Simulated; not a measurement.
Reactions of `N[SiH2]C(Cl)Cl`.

Gas-phase electronic energies from the program, PBE0-D4/def2-TZVP geometries. CCSD(T)/CBS is the MP2 limit (def2-TZVPP, def2-QZVPP) plus CCSD(T) − MP2 in def2-TZVPP, frozen cores. This one scheme is used for every species. Functionals use def2-TZVPP. For Br, Ge outer-core shells are correlated without core-valence functions, which leaves a few kJ/mol of doubt a bond. Scalar relativity is left out up to krypton. One conformer a species, not always the lowest.

```tsv
reaction	MP2/CBS(def2) (kJ/mol)	PBE-D4 (kJ/mol)
`N[SiH2]C(Cl)Cl` + CH₄ → `CC(Cl)[SiH2]N` + HCl	-24	-18
`N[SiH2]C(Cl)Cl` + HBr → `ClC(Cl)Br` + `N[SiH3]`	80	77
`N[SiH2]C(Cl)Cl` + CH₄ → `C[SiH2]C(Cl)Cl` + NH₃	58	51
`N[SiH2]C(Cl)Cl` + H₂ → `N[SiH3]` + `ClCCl`	-4	-9
`N[SiH2]C(Cl)Cl` + `C[SiH3]` → `C[SiH2]C(Cl)Cl` + `N[SiH3]`	8	9
`N[SiH2]C(Cl)Cl` → `Cl[C]Cl` + `N[SiH3]`	375	335
`N[SiH2]C(Cl)Cl` + `[NH2][GeH2][NH2]` → `N[SiH2][NH][GeH2][NH2]` + `ClCCl`	-72	-65
`N[SiH2]C(Cl)Cl` → `NC[SiH](Cl)Cl`	-203	-199
`N[SiH2]C(Cl)Cl` + `C[O][AlH][NH2]` → `[SiH3]C(Cl)Cl` + `C[O][Al]([NH2])[NH2]`	-23	-19
`N[SiH2]C(Cl)Cl` → `C[Si](N)(Cl)Cl`	-375	-351
```

Give the CCSD(T)/CBS values in the same order. (Estimate.)

The program gave: -26, 83, 56, -12, 8, 345, -73, -199, -24, -364 kJ/mol.

Largest T1 diagnostic: 0.020, for `Cl[C]Cl`.

Wall-clock times of runs on species here: MP2/def2-QZVPP single point (10 runs), 7 to 26 s each. They ran on 2 to 4 threads of various AMD EPYC, Arm Neoverse and Intel Xeon processors (where recorded), plus one NVIDIA H100 GPU for one of the runs. Some shared hosts and GPUs; development build.
